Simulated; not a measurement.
Reactions of C2H7BFGa, SMILES `B[CH2][Ga]([CH3])[F]`.

Calculated with an electronic-structure code (gas phase, PBE0-D4/def2-TZVP geometries, no zero-point term in ΔE). CBS: MP2 limit from def2 TZ/QZ plus the TZ coupled-cluster correction, frozen cores. This one scheme is used for every species. DFT in def2-TZVPP. For Ga, Ge outer-core shells are correlated without core-valence functions, which leaves a few kJ/mol of doubt a bond. Scalar relativity is left out up to krypton. Each species was taken in one conformer, which may not be the lowest.

| reaction | CCSD(T)/CBS(def2) (eV) |
| --- | --- |
| `B[CH2][Ga]([CH3])[F]` + `CC[SiH2][SiH3]` → `[CH3][Ga]([F])[SiH3]` + `BC[SiH2]CC` | ? |
| `B[CH2][Ga]([CH3])[F]` + `O[SiH2][GeH3]` → `BO[SiH2][GeH3]` + `[CH3][Ga]([CH3])[F]` | -1.08 |
| `B[CH2][Ga]([CH3])[F]` + `BCBC` → `C[BH][Ga]([CH3])[F]` + `BCCB` | 1.10 |
| `B[CH2][Ga]([CH3])[F]` + `CCO` → `CC[O][Ga]([CH3])[F]` + `BC` | -0.39 |
| `B[CH2][Ga]([CH3])[F]` + `C[SiH](F)Cl` → `BC[SiH](F)Cl` + `[CH3][Ga]([CH3])[F]` | 0.22 |

Problem. Fill in the missing values. (Best estimate.)

Solution. The program gave: `B[CH2][Ga]([CH3])[F]` + `CC[SiH2][SiH3]` → `[CH3][Ga]([F])[SiH3]` + `BC[SiH2]CC`: -0.05 eV.

Largest T1 diagnostic: 0.014, for `[CH3][Ga]([F])[SiH3]`.

Wall times of runs on species here: CCSD(T)/def2-TZVPP single point (15 runs), 6 s to 21 min each. They ran on 2 to 4 threads of various AMD EPYC and Arm Neoverse processors (where recorded), plus one NVIDIA H100 GPU for one of the runs. Some shared hosts and GPUs; development build.
